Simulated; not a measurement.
Input (RPA@PBE/cc-pV(Q+d)Z): A basis named .json is the Basis Set Exchange file of that set.

Input:
```yaml
crystal:
  periodic: [false, false, false]
  atoms:
    - {symbol: O, position_ang: [1.44913498, 0.03865306, -0.14248464]}
    - {symbol: S, position_ang: [0.00196946, 0.00005253, -0.00019365]}
    - {symbol: F, position_ang: [-0.70021681, 1.55096580, -0.06442035]}
    - {symbol: F, position_ang: [-0.59140444, -1.58541747, 0.19141763]}
basis:
  gaussian:
    orbitals: cc-pV_Q+d_Z.json
hamiltonian:
  xc: pbe
magnetization: {spin_polarized: true, initial_magnetization: 2}
correlation: {method: rpa, electrons: outside_noble_gas}
```

End of the output:

```
WARN dft: RAYON_NUM_THREADS=1 ignored (pool sized by the plan → 1); use --threads N
Functional definition: PBE
integrals: 0.53 GiB planned
1428 factors; integrals over basis functions are off by at most 1.4e-3 eV
mean field: 1.07 GiB planned
mean field evaluation 1: about -18298.3611 eV, gradient 4.9e1 eV
mean field evaluation 2: about -18298.3612 eV, gradient 4.9e1 eV
mean field evaluation 4: about -18300.2721 eV, gradient 4.0e1 eV
mean field evaluation 8: about -18305.7389 eV, gradient 1.4e-1 eV
mean field evaluation 16: about -18305.7388 eV, gradient 9.8e-5 eV
mean field evaluation 32: about -18295.0282 eV, gradient 3.9e1 eV
mean field -18305.73879306 eV, -672.7234925696 hartree, gradient 2.2e-6 eV, S^2 2.004138; 0 other end points of the search recorded, 0 dependent functions left out
8 core orbitals not correlated
reference -18264.13961543 eV, -671.1947509886 hartree; 14, 12 occupied and 207, 209 virtual orbitals, 1428 factors
Total energy: -18306.18237294 eV, -672.7397938294 hartree
```
